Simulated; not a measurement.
The numbers below are computed, except where a source is named.
Valence configurations of Ac (all share [Rn]). Code: a radial shooting solver on a logarithmic mesh with Libxc functionals. Model: non-relativistic Kohn-Sham, r2SCAN, spin-unpolarised, spherical densities, point nucleus; meta-GGA in the generalised Kohn-Sham scheme; relativity is left out, which matters for an element this heavy. Order these by energy: 6d1 7s2; 7s2 7p1; 6d1 7s1 7p1; 6d1.5 7s1.5; 6d1 7s1.5 7p0.5; 6d2 7s0.5 7p0.5; 6d2 7p1; 5f0.5 6d1 7s1 7p0.5; 6d3; 5f0.5 6d1 7s1.5.

Answer. From the lowest, in eV above it: 5f0.5 6d1 7s1.5 0.000; 6d1.5 7s1.5 0.389; 6d1 7s2 0.432; 6d3 0.707; 5f0.5 6d1 7s1 7p0.5 0.883; 6d2 7s0.5 7p0.5 1.271; 6d1 7s1.5 7p0.5 1.439; 6d2 7p1 2.078; 6d1 7s1 7p1 2.423; 7s2 7p1 3.123. NIST lists [Rn] 6d1 7s2 as the ground configuration; this level of theory puts 5f0.5 6d1 7s1.5 lower, by 0.432 eV. The energies are those of spherical spin-averaged densities, not of single terms. Relativity is left out, which favours d and f over s occupation in heavy atoms.

Cost: 10 timed runs behind this took 0.1 to 0.13 s of wall time each (median 0.12 s), on one thread (processor not recorded).
